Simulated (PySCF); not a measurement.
# Ionisation energy of Po⁶⁶⁺ by level of theory

Po⁶⁶⁺ [Ar] (1S) → Po⁶⁷⁺ [Ne] 3s2 3p5 (2P), as a difference of total energies. All numbers are calculated (PySCF 2.14, the spin-free X2C one-electron Hamiltonian (Gaussian nucleus), in an uncontracted even-tempered set (17 s from 20 bohr⁻², ratio 2.5; 13 p from 26 bohr⁻², ratio 2.5; 4 d from 110 bohr⁻², ratio 2.7; 4 f from 160 bohr⁻², ratio 2.7)). Correlated levels: outer shells: 1s2 frozen; virtual orbitals above 40 to 60 times the deepest correlated orbital energy dropped. The calculations carry no spin-orbit coupling.

| method | ionisation energy (eV) |
| --- | --- |
| UHF | 8005.8 |
| MP2 (outer shells) | 8007.0 |
| SCS-MP2 (outer shells) | 8006.8 |
| CCSD (outer shells) | 8006.9 |
| CCSD(T) (outer shells) | 8006.9 |

A first-order spin-orbit estimate (lowest level to lowest level, LS coupling) adds -194.7 eV.

Breit and QED terms and the two-electron picture change are absent.

For comparison: 7810 ± 40 eV (theoretical estimate listed by NIST; NIST Atomic Spectra Database, ionization energies).
